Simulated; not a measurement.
Reactions of `N[CH]([AlH2])[SiH3]`.

Gas-phase electronic energies from the program, PBE0-D4/def2-TZVP geometries. CCSD(T)/CBS is the MP2 limit (def2-TZVPP, def2-QZVPP) plus CCSD(T) − MP2 in def2-TZVPP, frozen cores. This one scheme is used for every species, atoms too. Double bonds are as drawn, so ΔE can hold a change between cis and trans. DFT in def2-TZVPP. Open shells (•) are unrestricted, without spin–orbit coupling. Spin–orbit coupling would lower the free atoms: a little for Al, C, Si. For As, Br outer-core shells are correlated without core-valence functions, so the limit isn't a true one: a few kJ/mol of doubt a bond, and 10 to 20 or more in all where bonds break to atoms. Scalar relativity is left out up to krypton. Each species was taken in one conformer, which may not be the lowest. Close contacts that the SMILES don't draw, and that count in the energies: H···Al 2.01 Å in `[AlH2][S][AlH][SiH3]`.

```
                                                                       reaction  CCSD(T)/CBS(def2) (eV)
                      `N[CH]([AlH2])[SiH3]` + H₂O → `O[CH]([AlH2])[SiH3]` + NH₃                    0.29
               `N[CH]([AlH2])[SiH3]` + `[AsH3]` → `NC([SiH3])[AsH2]` + `[AlH3]`                    0.25
`N[CH]([AlH2])[SiH3]` + `[SiH3][AlH][SH]` → `[AlH2][S][AlH][SiH3]` + `NC[SiH3]`                       ?
             `N[CH]([AlH2])[SiH3]` + `C/C=C/S` → `C/C=C\[S][AlH2]` + `NC[SiH3]`                   -1.25
                             `N[CH]([AlH2])[SiH3]` + H₂ → `NC[SiH3]` + `[AlH3]`                   -0.19
                      `N[CH]([AlH2])[SiH3]` + H–F → `F[CH]([AlH2])[SiH3]` + NH₃                    0.31
     `N[CH]([AlH2])[SiH3]` + `O[SiH](O)Br` → `O[SiH](Br)[O][AlH2]` + `NC[SiH3]`                       ?
        `N[CH]([AlH2])[SiH3]` + `C[SiH2]BN` → `C[SiH2]B[NH][AlH2]` + `NC[SiH3]`                   -0.78
                             `N[CH]([AlH2])[SiH3]` → Al• + C• + 8 H• + N• + Si•                   38.60
                                       `N[CH]([AlH2])[SiH3]` → `CN[SiH2][AlH2]`                       ?
```

Task: Fill in the missing values. (An estimate is asked.)

Result: The calculation gave: `N[CH]([AlH2])[SiH3]` + `[SiH3][AlH][SH]` → `[AlH2][S][AlH][SiH3]` + `NC[SiH3]`: -1.39 eV; `N[CH]([AlH2])[SiH3]` + `O[SiH](O)Br` → `O[SiH](Br)[O][AlH2]` + `NC[SiH3]`: -1.77 eV; `N[CH]([AlH2])[SiH3]` → `CN[SiH2][AlH2]`: -0.51 eV.

Largest T1 diagnostic: 0.018, for Al•.

Wall times of runs on species here (2 to 14 atoms): PBE0-D4/def2-TZVPP single point (20 runs), 0.05 to 8.5 s each on 2 to 4 threads; CCSD(T)/def2-QZVPP single point (6 runs), 0.15 s to 2.5 min each on 2 threads; MP2/def2-QZVPP single point (14 runs), 12 to 48 s each on 2 to 4 threads; PBE0-D4/def2-TZVP relaxation (20 runs), 0.15 s to 2.3 min each on 2 to 4 threads; PBE0-D4/def2-TZVP vibrational analysis (14 runs), 0.15 s to 4.4 min each on 2 threads; CCSD(T)/def2-TZVPP single point (20 runs), 0.1 s to 13 min each on 2 to 4 threads. They ran on various AMD EPYC, Arm Neoverse and Intel Xeon processors (where recorded). Some hosts were shared, and the program was a development build.
